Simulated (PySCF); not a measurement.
## Assigning NMR signals

Atom-mapped SMILES (the numbers label the heavy atoms): `[CH3:1][C:2]#[C:3][P:4]([CH3:5])[C:6]([F:7])([F:8])[F:9]`. Each H is labelled by its parent atom.

One averaged value for each set of equivalent atoms, one conformer, no relativistic terms, no solvent. GIAO PBE0/pcSseg-1 shieldings; GFN2-xTB structure; PySCF 2.14.

Chemical shifts δ = σref − σ; 13C (σ = 186.93 ppm) and 1H (σ = 31.72 ppm) against TMS, all at this level.

Question: Assign these signals to the numbered atoms. 13C{1H} NMR (computed): δ 141.4 (C), 114.3 (C), 78.7 (C), 12.9 (CH3), 6.1 (CH3).

Answer: 
141.4 → C6, CF3 carbon: 3 electronegative neighbours deshield it
114.3 → C2, alkyne carbon
78.7 → C3, alkyne carbon: sp carbons lie upfield of alkene carbons because the cylindrical π system leaves one tensor component strongly shielded
12.9 → C5, methyl carbon bonded to P
6.1 → C1, propargylic methyl carbon: aliphatic region, no heteroatom directly attached

Question: Assign these signals to the numbered atoms. 1H NMR (600 MHz, computed): δ 2.21 (s, 3H), 1.62 (m, 3H).

Answer: 
2.21 → H(C1), hydrogen on a propargylic methyl carbon
1.62 → H(C5), hydrogen on a methyl carbon bonded to P

Splittings by 19F and 31P in the carbon and heteronuclear signals aren't shown, as no couplings were computed. Shifts are as computed. Against solution values, carbons near 30 ppm lie about +3 ppm off and those near 130 ppm about +5 ppm. Of 1211 compounds with measured shifts, 218 miss one by over three times the rms of a fit or turn the order of signals round; such compounds aren't used in these exercises. No couplings were computed; multiplicities are counted from neighbouring protons, with m where these are inequivalent, close in shift, in a saturated or five-membered ring or joined by F or P, and br s for small geminal =CH2 splittings.

The PBE0/pcSseg-1 NMR shielding run behind this (15 atoms in its input) needed 84 s on one thread (processor not recorded).
